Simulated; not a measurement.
Reactions of C$_{2}$H$_{9}$BSn, SMILES `CC[BH][SnH3]`.

Computed with an electronic-structure code on PBE0-D4/def2-TZVP structures; ΔE is electronic, products minus reactants. CBS: MP2 limit from def2 TZ/QZ plus the TZ coupled-cluster correction, frozen cores. This one scheme is used for every species. Functionals use def2-TZVPP. B3LYP here is the variant with VWN-RPA as its local correlation; programs differ in this. def2 core potentials past Kr. For Se, Sn outer-core shells are correlated without core-valence functions, which leaves a few kJ/mol of doubt a bond. Scalar relativity is left out up to krypton. Each species was taken in one conformer, which may not be the lowest.

```tsv
reaction	MP2/CBS(def2) (kcal/mol)	PBE0-D4 (kcal/mol)	ωB97X-V (kcal/mol)	B3LYP-D4 (kcal/mol)	CCSD(T)/CBS(def2) (kcal/mol)
`CC[BH][SnH3]` + `O=CO` → `CCBC(=O)O` + `[SnH4]`	-2.5	-4.7	-5.7	-5.8	-3.3
`CC[BH][SnH3]` + `F[SiH2][SeH]` → `F[SiH2][BH][SnH3]` + `CC[SeH]`	32.1	30.0	29.5	29.4	30.0
`CC[BH][SnH3]` + `C#CC[SiH2]C` → `C#CCBCC` + `C[SiH2][SnH3]`	-9.7	-10.9	-9.7	-10.0	-9.3
`CC[BH][SnH3]` + `N[SiH](O)S[SiH3]` → `CCBS[SiH3]` + `N[SiH](O)[SnH3]`	-8.2	-9.8	-8.6	-9.6	-8.4
`CC[BH][SnH3]` + `CC1=CO1` → `[SnH3][C]1=CO1` + `CBCC`	-12.8	-8.3	-9.1	-9.3	-11.0
`CC[BH][SnH3]` + H₂O → `CCBO` + `[SnH4]`	-33.0	-35.2	-37.1	-36.9	-33.6
`CC[BH][SnH3]` + `N[SiH3]` → `CCBN[SiH3]` + `[SnH4]`	-33.0	-34.1	-34.8	-35.3	-33.2
```

Largest T1 diagnostic: 0.029, for `CC1=CO1`, so its coupled-cluster energy is less sure.

Wall-clock times of runs on species here (3 to 15 atoms): PBE0-D4/def2-TZVPP single point (20 runs), 0.2 to 16 s each; wB97X-V/def2-TZVPP single point (20 runs), 0.5 to 31 s each; PBE0-D4/def2-TZVP relaxation (20 runs), 0.8 s to 3.4 min each; CCSD(T)/def2-TZVPP single point (20 runs), 0.3 s to 20 min each. They ran on 2 to 4 threads of various AMD EPYC, Arm Neoverse and Intel Xeon processors (where recorded). Some hosts were shared with other jobs. The program was a development build.
